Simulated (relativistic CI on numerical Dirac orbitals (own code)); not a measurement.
# Mc XXI: q coefficients and field-shift factors

Method of calculation: Dirac-Coulomb-Breit CI, separate exchange-only KLI orbitals for each configuration, derivatives by finite differences, unscaled Slater integrals, QED left out (own radial code, finite nucleus).

Configuration list (outside the closed core [Xe] 4f14 5d10 6p6): 5f⁹6s², 5f¹¹, 5f¹⁰6s, 5f¹⁰7s, 5f⁹7s². Levels of other configurations are missing.

With x = (α/α₀)² − 1 an excitation energy changes as ω = ω₀ + qx; K = 2q/ω₀ is the relative enhancement. Terms are leading LS components, so labels can repeat. The field-shift factor is F = δν/δ⟨r²⟩ for the transition from the lowest level.

Lowest level 5f⁹6s² ⁴I°15/2.

```tsv
Level	ω₀ (cm⁻¹)	q (cm⁻¹)	K	F (GHz/fm²)
5f⁹6s² ⁴F°9/2	15636.8	-1791	-0.229	2.57
5f⁹6s² ⁴G°11/2	20790.6	1454	0.14	5.57
5f⁹6s² ²P°3/2	28403.6	-3482	-0.245	4.61
5f⁹6s² ²D°5/2	47382.1	1641	0.0693	11.9
5f⁹6s² ²F°7/2	53121.1	11600	0.437	16.5
5f⁹6s² ⁶H°13/2	57860.5	59760	2.07	48.2
5f⁹6s² ⁶H°15/2	65350.2	51910	1.59	45.5
5f⁹6s² ⁶F°11/2	68571.6	60220	1.76	51.3
5f⁹6s² ⁴F°7/2	71771.4	57590	1.6	50
5f⁹6s² ⁶F°9/2	72435.8	59950	1.66	51.3
5f⁹6s² ⁴D°1/2	79898.9	56980	1.43	51.8
5f⁹6s² ⁴K°17/2	80205.3	52850	1.32	49.9
5f⁹6s² ⁴D°5/2	81988.2	59130	1.44	53.3
```

At this charge energies of transitions that change n are usually good to better than 1 %, and those within a shell (Δn = 0) to a few per cent. Terms inside the open d or f shell come out 10 to 20 % too wide with unscaled integrals.
